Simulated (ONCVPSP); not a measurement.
## PW91 ONCV dataset for holmium (Ho), scalar-relativistic all-electron reference.

ONCVPSP 4.0.1 input, shortened (lines: element, Z, core and valence counts, functional; n l f; lmax; l rc ep ncon nbas qcut; lloc lpopt rc5 dvloc0; l nproj debl; icmod fcfact rcfact), PW91, scalar-relativistic:

```
  Ho 67.00    8    5  -109134      upf
    1    0    2.00
    2    0    2.00
    2    1    6.00
    3    0    2.00
    3    1    6.00
    3    2   10.00
    4    0    2.00
    4    1    6.00
    4    2   10.00
    4    3   11.00
    5    0    2.00
    5    1    6.00
    6    0    1.00
    3
    0    2.25    0.00    3    8    5.70
    1    0.55    0.00    3    6   12.40
    2    1.00    0.00    4    9   14.20
    3    1.35    0.00    4    8   10.50
    4    5    0.40   -1.00
    0    2    1.40
    1    2    0.40
    2    3    3.30
    3    1    2.50
    3    3.00    1.10
```

All-electron outer shells of the reference configuration (PW91, scalar-relativistic, ld1.x):

```csv
shell,level (eV),outermost node (bohr),outermost maximum (bohr)
4d,-165.70,0.25,0.52
5s,-57.03,0.61,1.13
5p,-32.49,0.66,1.29
4f,-9.72,–,0.53
6s,-8.97,1.54,3.18
```

Q: Is a potential produced?

A: No. ONCVPSP 4.0.1 stopped with "oncvpsp: lschvkbb ERROR 2 1 100": the bound-state solver with the separable projectors failed. The 5p radius of 0.55 bohr lies inside the outermost node of the all-electron wave at 0.66 bohr.

The ONCVPSP run behind this lasted 2.2 s of wall time on one thread (processor not recorded).
